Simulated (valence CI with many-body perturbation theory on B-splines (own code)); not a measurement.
Basis-set convergence for Lv12+

Calculated by valence CI with perturbative core correlation (CI+MBPT): four valence electrons over a frozen Dirac-Fock core [Rn] 5f14, radial functions for each j: 7 s, 7 p, 8 d, 6 f, 4 g, 1 h, with the one-electron correlation potential Σ1, the two-electron term Σ2, the three-electron term Σ3, Breit, model QED; selected CI, second order for the rest (own B-spline code, finite nucleus).

No measured levels were compared; by estimate terms of the open shell hold to 2 to 4 % of their energy, and close levels can change places. Only levels of the ground parity were solved; by the run's estimate the other parity begins above the list, which can be wrong where configurations are misplaced. The start configuration was taken from a lighter ion of the sequence.

The reference run has the lowest level (6d3/2^4) J=0 and an ionisation energy of 205.764 eV. Its largest variational space holds 19998 state functions.

Levels are named by their leading jj configuration (3d3/2^4 stands for four electrons in 3d with j = 3/2), which in mixed levels can hold well under half, so a name can repeat and another be missing. Letters in brackets count levels of one name in rising energy.

Changed runs:
A. basis 6 s, 6 p, 5 d, 5 f, 1 g
B. basis 5 s, 5 p, 4 d, 4 f

Excitation energies of the reference run in cm⁻¹, and shifts in cm⁻¹:

```csv
Level,Reference,A,B
(6d3/2^3 6d5/2) J=1,49351,-216,-453
(6d3/2^3 6d5/2) J=4,64661,+24,+719
(6d3/2^3 6d5/2) J=2,65014,-100,+357
(6d3/2^3 6d5/2) J=3,69440,-25,+731
(6d3/2^2 6d5/2^2) J=0 [a],109810,-228,-432
(6d3/2^2 6d5/2^2) J=2 [a],110434,-185,+164
(6d3/2^2 6d5/2^2) J=4 [a],113701,-182,+160
(6d3/2^2 6d5/2^2) J=3 [a],114795,-203,+232
(6d3/2^2 6d5/2^2) J=5,120804,-57,+926
(6d3/2^2 6d5/2^2) J=1,123155,-122,+537
(6d3/2^2 6d5/2^2) J=6,125303,+36,+1342
(6d3/2^2 6d5/2^2) J=3 [b],128579,-14,+1247
Ionisation energy (eV),205.764,-0.066,-0.138
```

Run times: 3 timed runs behind this took 1.7 to 2.7 min of wall time each, on one thread of Arm Neoverse N1. The hosts were shared, so the times are rough.
